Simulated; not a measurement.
A set of 12 reactions (redistribution), with CCSD(T)/CBS values in kJ/mol:

| reaction | ΔE |
| --- | --- |
| `C[CH](C)[SnH2][CH](C)C` + `CC(C)[O][Sn][OH]` → `C[CH](C)[SnH3]` + `CC(C)[O][Sn][O]C(C)C` | 34.2 |
| `C[NH][InH2]` + `C[CH2][SnH]([F])[Cl]` → `C[CH2][InH2]` + `C[NH][SnH]([F])[Cl]` | 44.3 |
| `B[SiH2]CCl` + `FC[SiH2][SnH2][F]` → `B[SiH2][SiH2]CF` + `[F][SnH2][CH2]Cl` | 12.3 |
| `CCB(O)O` + `C=CCO[SiH3]` → `C=CCOB(O)O` + `CC[SiH3]` | -28.0 |
| `F[B](F)[SnH3]` + `C[CH2][AlH][SiH3]` → `[SiH3][AlH][SnH3]` + `CCB(F)F` | -83.2 |
| `C[O][Ga]([CH3])[NH2]` + `OC[SiH2]Br` → `C[O][GaH][CH3]` + `N[SiH](Br)CO` | -19.7 |
| `B1[SiH2]S1` + `[SiH3][O][Al]([Cl])[Br]` → `ClB1[SiH2]S1` + `[SiH3][O][AlH][Br]` | 81.8 |
| `[F][Sn][Cl]` + `CC(C)[O][SnH2][F]` → `CC(C)[O][Sn][Cl]` + `[F][SnH2][F]` | 2.1 |
| `O[SiH2]N[SiH](O)F` + `[SiH3]/C=C/[SiH3]` → `O[SiH2]/C=C/[SiH3]` + `O[SiH](F)N[SiH3]` | 17.6 |
| `CB[SiH2]S` + `BS[CH2][GeH3]` → `BS[SiH2]BC` + `S[CH2][GeH3]` | 15.0 |
| `OCN[SiH2]O` + `[SiH3][SiH2][S][GeH3]` → `O[SiH2]S[SiH2][SiH3]` + `OC[NH][GeH3]` | 47.4 |
| `[GeH3][SiH2][GeH2][GeH3]` + `[SiH3][SiH2][SiH2][SiH2][SiH2][SiH3]` → `[SiH3][SiH2][GeH2][SiH2][GeH3]` + `[SiH3][SiH2][SiH2][SiH2][GeH3]` | -1.9 |

Gas-phase electronic energies from the program, PBE0-D4/def2-TZVP geometries. CBS: MP2 limit from def2 TZ/QZ plus the TZ coupled-cluster correction, frozen cores. This one scheme is used for every species. Double bonds are as drawn, so ΔE can hold a change between cis and trans. DFT in def2-TZVPP. B3LYP here is the variant with VWN-RPA as its local correlation; programs differ in this. Elements past krypton have def2 core potentials. For Br, Ga, Ge, In, Sn outer-core shells are correlated without core-valence functions, which leaves a few kJ/mol of doubt a bond. Scalar relativity is left out up to krypton. Each species was taken in one conformer, which may not be the lowest. Close contacts that the SMILES don't draw, and that count in the energies: Cl···B 2.22 Å in `B[SiH2]CCl`; F···B 1.84 Å in `B[SiH2][SiH2]CF`.

Q: Give the mean, mean absolute and largest difference (level minus CCSD(T)/CBS, kJ/mol) for: r2SCAN-D4, PBE0-D4, B3LYP-D4, ωB97X-V, ωB97M-V, B2PLYP, PBE, r2SCAN, PBE0, B3LYP, CCSD/def2-TZVPP, HF/def2-QZVPP, MP2/def2-QZVPP, MP2/CBS(def2). (An estimate is asked.)

A: Computed: 
```json
{"level": "r2SCAN-D4", "mean": "-2.6", "mean absolute": "3.2", "largest": "-13.5"}
{"level": "PBE0-D4", "mean": "-2.4", "mean absolute": "4.0", "largest": "-9.8"}
{"level": "B3LYP-D4", "mean": "-1.9", "mean absolute": "3.9", "largest": "-12.0"}
{"level": "ωB97X-V", "mean": "-1.7", "mean absolute": "3.1", "largest": "-13.2"}
{"level": "ωB97M-V", "mean": "-1.4", "mean absolute": "3.6", "largest": "-10.7"}
{"level": "B2PLYP", "mean": "-1.2", "mean absolute": "2.5", "largest": "-11.6"}
{"level": "PBE", "mean": "-2.3", "mean absolute": "4.5", "largest": "-17.1"}
{"level": "r2SCAN", "mean": "-2.5", "mean absolute": "3.2", "largest": "-14.2"}
{"level": "PBE0", "mean": "-2.2", "mean absolute": "4.3", "largest": "-11.1"}
{"level": "B3LYP", "mean": "-1.5", "mean absolute": "3.8", "largest": "-16.5"}
{"level": "CCSD/def2-TZVPP", "mean": "-1.2", "mean absolute": "1.7", "largest": "-9.4"}
{"level": "HF/def2-QZVPP", "mean": "-2.2", "mean absolute": "6.9", "largest": "-28.9"}
{"level": "MP2/def2-QZVPP", "mean": "0.6", "mean absolute": "1.9", "largest": "7.6"}
{"level": "MP2/CBS(def2)", "mean": "1.1", "mean absolute": "2.1", "largest": "10.7"}
```

The largest T1 diagnostic in the set is 0.017, for `B1[SiH2]S1` (customary mark 0.02).

CCSD(T)/CBS is a level of theory with its own doubt, and the functionals carry their triple-zeta basis error, so these figures describe this set and don't rank the functionals.

Wall-clock times of runs on species here (3 to 23 atoms): PBE0-D4/def2-TZVPP single point (48 runs), 0.95 to 14 s each on 2 to 6 threads, plus one NVIDIA H100 GPU for 12 of the runs; r2SCAN-D4/def2-TZVPP single point (48 runs), 1.6 to 13 s each on 2 to 6 threads, plus one NVIDIA H100 GPU for 12 of the runs; B97M-V/def2-TZVPP single point (30 runs), 2.3 to 15 s each on 2 to 4 threads, plus one NVIDIA H100 GPU for 6 of the runs; MP2/def2-QZVPP single point (46 runs), 3.7 to 50 s each on 2 to 6 threads, plus one NVIDIA H100 GPU for 15 of the runs; CCSD(T)/def2-QZVPP single point (2 runs), 13 s to 1.9 min each on one NVIDIA H100 GPU, with 2 threads; PBE0-D4/def2-TZVP vibrational analysis (26 runs), 9.5 s to 5.2 min each on 2 to 4 threads, plus one NVIDIA H100 GPU for 3 of the runs. They ran on various AMD EPYC, Arm Neoverse and Intel Xeon processors (where recorded). Some hosts and some GPUs were shared, and the program was a development build.
